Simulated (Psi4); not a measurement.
Br$_{4}$Sn (SMILES [Br][Sn]([Br])([Br])[Br]), singlet, at a GFN2-xTB geometry (such geometries of metal compounds can be far from the true shape) (all electrons, no relativity).

Here is a job for Psi4.
```
memory 2 GB

molecule mol {
0 1
  Br   -0.911861    2.255196   -0.770926
  Sn   -0.000000    0.000000    0.000000
  Br   -1.756461   -1.808170   -0.396347
  Br    0.557732    0.113383    2.487530
  Br    2.110590   -0.560409   -1.320257
}

set basis sto-3g
set reference rhf
set scf_type pk

energy('scf')
print_variables()
```

Predict the number of basis functions from HF/STO-3G run with Psi4.

99

Give the total energy at the level HF/STO-3G.

-16142.2298 Eh

Estimate the dipole moment that HF/STO-3G returns for this input.

0.00 D
